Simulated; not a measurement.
Input:

```yaml
crystal:
  periodic: [false, false, false]
  atoms:
    - { symbol: Al, position_ang: [-0.053188, 0.546819, -0.512715] }
    - { symbol: "N", position_ang: [-0.024996, 0.094445, 2.54591] }
    - { symbol: H, position_ang: [-0.788036, -0.347145, 3.071542] }
    - { symbol: H, position_ang: [0.844129, -0.073714, 3.062204] }
    - { symbol: H, position_ang: [1.359078, -0.037004, -0.909925] }
    - { symbol: F, position_ang: [-1.469196, -0.251982, -0.950231] }
    - { symbol: Br, position_ang: [-0.303862, 2.761992, 0.329788] }
    - { symbol: H, position_ang: [-0.184229, 1.125289, 2.541128] }
basis:
  gaussian: { orbitals: def2-SVP }
hamiltonian:
  xc: revpbe
relax:
  f_tol: 0.03
  max_steps: 50
```

Run as:

```bash
$ dft run input.yaml --threads 2 --pin off --max-ram 3072MiB --backend cpu --events-out ev --progress --plain --runs-dir out
```

Hardware: 2 threads of Arm Neoverse V1, with other jobs on the host.

**Question.** Roughly how long does this run take, and how much memory?

**Answer.** 20 s, with a peak of 0.15 GiB, for 10 ionic steps.
